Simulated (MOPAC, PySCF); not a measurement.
Ligands exchanged one at a time, Sn OCH3-C2H5. Isolated molecules, 0 K electronic values unless said otherwise. One relaxed conformer stands for each flexible species; it need not be the lowest. Strings in code marks are SMILES.

Quantity: redistribution energy (mixed species minus the weighted end members), in kcal/mol. Semi-empirical values (MOPAC) are differences of heats of formation.

Level 1: PBE0-D4/def2-TZVP // PBE0-D4/def2-SVP (PySCF)
Level 2: PBE/6-31G* (LANL2DZ on Sn) // PBE0-D4/def2-SVP (PySCF)
Level 3: SVWN5/6-31G* (LANL2DZ on Sn) // PBE0-D4/def2-SVP (PySCF)
Level 4: AM1 // PBE0-D4/def2-SVP (MOPAC)

| species | level 2 | level 3 | level 4 |
|---|---|---|---|
| 1 of 4 OCH3 replaced by C2H5: `C[O][Sn]([CH2]C)([O]C)[O]C` | -3.93 | -5.07 | -4.06 |
| 2 of 4 OCH3 replaced by C2H5: `C[CH2][Sn]([CH2]C)([O]C)[O]C` | -4.88 | -5.64 | -3.76 |

### Question
What does level 1 give for each?

### Answer

- 1 of 4 OCH3 replaced by C2H5: `C[O][Sn]([CH2]C)([O]C)[O]C`: -5.11
- 2 of 4 OCH3 replaced by C2H5: `C[CH2][Sn]([CH2]C)([O]C)[O]C`: -5.40
